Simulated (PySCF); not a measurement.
The PySCF input:
```python
from pyscf import gto, scf, dft

mol = gto.Mole()
mol.atom = '''
    F    -1.069555   -1.297311    0.037321
    Ge    0.000000    0.000000   -0.000000
    F     1.658496   -0.277901   -0.022770
    F    -0.588941    1.575212   -0.014551
'''
mol.basis = 'def2-svpd'
mol.charge = 1
mol.spin = 0
mol.verbose = 4
mol.build()

mf = dft.RKS(mol)
mf.xc = 'b3lyp'
mf = mf.density_fit(auxbasis='def2-universal-jkfit')
mf.kernel()
```

What is the computed number of basis functions (DF-B3LYP/def2-SVPD in PySCF)?

107

Predict the Mulliken (on the basis functions themselves) charges in atom order from DF-B3LYP/def2-SVPD.

F1 -0.48, Ge2 2.44, F3 -0.48, F4 -0.48

Predict the HOMO energy from DF-B3LYP/def2-SVPD.

-19.72 eV

What HOMO-LUMO gap does DF-B3LYP/def2-SVPD give?

7.88 eV
